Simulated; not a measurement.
The structure below was handed to an optimiser as a first guess. O4W, start arrangement: planar ring, atoms in the order O-O-W-O-O.

```xyz
5

O      1.4460     0.0000     0.0000
O      0.4469     1.3753     0.0000
W     -1.1699     0.8500     0.0000
O     -1.1699    -0.8500     0.0000
O      0.4469    -1.3753     0.0000
```
Charge 0, spin multiplicity 1.

Method: PBE0-D3(BJ)/def2-TZVP with def2 ECPs, restricted.

After 13 energy evaluations the energy has fallen by 109.5 kcal/mol and it ends as a complex of O2W + O2 (closest contact O1···O2 2.9 Å). Against the start: Newly counted as bonds: O1–O5 (1.70 → 1.19 Å). The end point (C2v): minimum of the loosely bound pieces.

Final geometry:
```xyz
5

O      1.8593    -0.6130    -0.0003
O      0.0494     1.5961     0.0001
W     -1.5633     1.1360     0.0004
O     -1.5028    -0.5400     0.0001
O      1.1574    -1.5792    -0.0003
```

Another start of this set ends 118.7 kcal/mol lower at this level (three-dimensional, 5 bonds (2 O with 1 neighbour, 2 O with 2 neighbours, 1 W with 4 neighbours); C2v). Spin–orbit coupling is left out, which matters for heavy atoms. The multiplicity was held at 1; other spin states were not compared, and one may lie lower. Distances between the pieces and their soft modes are only loosely converged. Bonds are judged by distance (1.2 times the sum of covalent radii, 1.32 for bridging hydrogen, 1.5 where pieces are held stiffly; atoms across a flat four-ring of two O, N, S or halogen bridges, and doubly bridged s-block atoms, are not joined).
